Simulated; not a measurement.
Isolated molecules relaxed with PBE0-D4/def2-TZVP; ΔE leaves out vibrations. CCSD(T)/CBS is the MP2 limit (def2-TZVPP, def2-QZVPP) plus CCSD(T) − MP2 in def2-TZVPP, frozen cores. This one scheme is used for every species. Functionals use def2-TZVPP. B3LYP here is the variant with VWN-RPA as its local correlation; programs differ in this. Elements past krypton have def2 core potentials. For Sn outer-core shells are correlated without core-valence functions, which leaves a few kJ/mol of doubt a bond. One conformer a species, not always the lowest.

Reaction (ligand exchange at the Sn–N bond): `[CH3][SnH2][NH][SiH3]` + `N=CO` → `[CH3][SnH2][O]C=N` + `N[SiH3]`

`[CH3][SnH2][NH][SiH3]`:

Cartesian coordinates in Å:
```
C -1.586 1.421 -0.101
Sn 0.529 1.240 -0.303
N 0.949 -0.730 -0.571
Si 0.589 -2.002 0.514
H -2.070 1.064 -1.010
H -1.920 0.816 0.742
H -1.867 2.459 0.073
H 1.140 2.015 -1.700
H 1.335 1.794 1.104
H 1.539 -0.931 -1.364
H -0.269 -1.417 1.583
H -0.156 -3.123 -0.129
H 1.789 -2.606 1.164
```

`N=CO`:

```xyz
6

N    -0.488   -0.619   -0.675
C     0.297    0.003    0.088
O    -0.110    1.021    0.850
H    -0.007   -1.358   -1.176
H     1.364   -0.182    0.235
H    -1.056    1.135    0.678
```

`[CH3][SnH2][O]C=N`:

Cartesian coordinates in Å:
```
C 1.840 0.025 -0.270
Sn 0.237 -0.982 0.698
O -1.170 0.414 1.034
C -1.825 1.010 0.045
N -1.820 0.790 -1.202
H 2.231 0.798 0.391
H 1.477 0.487 -1.187
H 2.637 -0.679 -0.512
H 0.553 -1.473 2.293
H -0.480 -2.214 -0.243
H -2.461 1.815 0.422
H -1.220 0.008 -1.469
```

`N[SiH3]`:

```xyz
7

N     0.172   -0.461   -0.946
Si   -0.017    0.227    0.619
H     0.496    0.114   -1.707
H    -0.494   -1.142   -1.275
H     1.229    0.967    0.946
H    -1.156    1.180    0.781
H    -0.230   -0.884    1.583
```

```csv
level,ΔE (kJ/mol),difference from CCSD(T)/CBS
PBE-D4,-13.0,-2.8
r2SCAN-D4,-14.5,-4.3
PBE0-D4,-8.4,1.8
B3LYP-D4,-13.4,-3.2
ωB97X-V,-10.6,-0.4
ωB97M-V,-9.5,0.7
B2PLYP,-13.2,-3.0
PBE,-13.9,-3.7
r2SCAN,-14.8,-4.6
PBE0,-9.3,0.9
B3LYP,-14.9,-4.7
HF/def2-TZVPP,-8.5,1.7
MP2/def2-TZVPP,-7.3,2.9
SCS-MP2/def2-TZVPP,-8.3,1.9
CCSD/def2-TZVPP,-7.0,3.2
CCSD(T)/def2-TZVPP,-8.3,1.9
HF/def2-QZVPP,-9.0,1.2
MP2/def2-QZVPP,-8.6,1.6
SCS-MP2/def2-QZVPP,-9.4,0.8
HF/CBS(def2),-9.1,1.1
MP2/CBS(def2),-9.2,1.0
CCSD/CBS(def2),-8.8,1.4
CCSD(T)/CBS,-10.2,0
```

Largest T1 diagnostic among the species: 0.014.

From PBE to PBE0 (25 % exact exchange), in def2-TZVPP and without D4, ΔE moves by +4.6 kJ/mol.

CCSD(T)/CBS has its own doubt, a few kJ/mol and more with outer-core shells, so smaller differences from it don't rank the levels.

Wall-clock times of runs on species here (6 to 13 atoms): PBE-D4/def2-TZVPP single point (4 runs), 0.65 to 4.7 s each on 2 to 4 threads; B97M-V/def2-TZVPP single point (3 runs), 2 to 14 s each on 2 to 4 threads; r2SCAN-D4/def2-TZVPP single point (4 runs), 1.2 to 8 s each on 2 to 4 threads; PBE0-D4/def2-TZVP vibrational analysis (3 runs), 15 s to 3.5 min each on 2 to 4 threads; MP2/def2-QZVPP single point (2 runs), 31 s to 2.5 min each on 4 threads; CCSD(T)/def2-QZVPP single point (2 runs), 49 s to 9.2 min each on 2 to 4 threads. They ran on various AMD EPYC and Arm Neoverse processors. The hosts were shared, and the program was a development build.
